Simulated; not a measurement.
Trend from Sc4+ to Lr4+: ionisation energy by Delta-SCF between NIST ground configurations, and size. Calculated with a radial shooting solver on a logarithmic mesh with Libxc functionals: Dirac Kohn-Sham, LDA (Slater exchange, Perdew-Wang correlation), spin-unpolarised, spherical densities, point nucleus; open shells fill j = l - 1/2 first.

\begin{tabular}{lrrrrrrrr}
species & configuration & configuration of the ion & IE (eV) & NIST (eV) & kind & outermost & <r> outermost (bohr) & r at 0.001 e/bohr^3 (bohr) \\ \hline
Sc4+ & [Ne] 3s2 3p5 & [Ne] 3s2 3p4 & 93.004 & 91.95 & semi-emp. & 3p3/2 & 1.09 & 2.59 \\
Lu4+ & [Xe] 4f13 & [Xe] 4f12 & 68.713 & 66.8 & semi-emp. & 5p3/2 & 1.35 & 2.90 \\
Lr4+ & [Rn] 5f13 & [Rn] 5f12 & 62.829 & 56 & theory & 6p3/2 & 1.51 & 3.09 \\
\end{tabular}

Reference values: NIST Atomic Spectra Database (exp. = measured, semi-emp. = semi-empirical, theory = theoretical value adopted there). Spin polarisation and multiplet splitting are left out, so open shells lie too high by an amount that depends on their filling.

Beside tabulated values, note that spin-unpolarised runs miss the spin-polarisation part of the exchange energy of open shells.

Run times: 6 timed runs behind this took 0.08 to 0.29 s of wall time each (median 0.22 s), on one thread (processor not recorded).
